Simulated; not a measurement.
C₄H₉AlF₂ (`CC(C)[CH2][Al]([F])[F]`). The species carries charge 0 and has multiplicity 1.

Cartesian coordinates in Å:
```
C -1.189 -0.558 1.427
C -0.062 -0.418 0.412
C -0.444 -1.067 -0.911
C 0.319 1.052 0.211
Al 1.761 1.344 -1.050
F 1.921 2.744 -1.898
F 2.920 0.205 -1.316
H -1.442 -1.607 1.599
H -0.916 -0.114 2.387
H -2.092 -0.050 1.071
H 0.813 -0.950 0.804
H 0.391 -1.060 -1.622
H -1.287 -0.542 -1.371
H -0.737 -2.111 -0.776
H -0.553 1.622 -0.136
H 0.597 1.510 1.170
```

(1) List the harmonic frequencies (cm⁻¹, unscaled) at PBE0-D4/def2-TZVP. (Estimate.)

(2) Is this a minimum?

(3) Give the ideal-gas thermochemistry at 298.15 K and 1 bar (rigid rotor, harmonic oscillator; point group C1, symmetry number 1).

(4) And at 400, 500, 600, 800 and 1000 K?

Answers

(1) The program gave: 20, 65, 85, 211, 227, 237, 251, 268, 332, 393, 411, 625, 674, 813, 843, 906, 926, 966, 972, 1027, 1103, 1187, 1207, 1226, 1353, 1359, 1393, 1410, 1432, 1474, 1484, 1493, 1500, 3021, 3023, 3031, 3038, 3067, 3090, 3109, 3117, 3120.

(2) Yes, all 42 modes are real.

(3) Zero-point energy 331.9 kJ/mol; H(298) − E = 359.5 kJ/mol; entropy 410.6 J/(mol·K), of which translation 168.8, rotation 120.5, vibration 121.2; G(298) − E = 237.1 kJ/mol. Modes under 100 cm⁻¹ are hindered rotations or soft bends, so the harmonic entropy is rough.

(4) 
| T (K) | H − E (kJ/mol) | S (J/mol/K) | G − E (kJ/mol) |
| --- | --- | --- | --- |
| 400 | 375.8 | 457.2 | 192.9 |
| 500 | 394.7 | 499.3 | 145.0 |
| 600 | 416.1 | 538.3 | 93.1 |
| 800 | 465.0 | 608.4 | -21.7 |
| 1000 | 519.9 | 669.6 | -149.7 |

Wall times of runs on this molecule (16 atoms): PBE0-D4/def2-TZVP relaxation, 1.8 min; PBE0-D4/def2-TZVP vibrational analysis, 5.7 min. They ran on 4 threads of Intel Xeon Platinum 8488C. The hosts were shared, and the program was a development build.
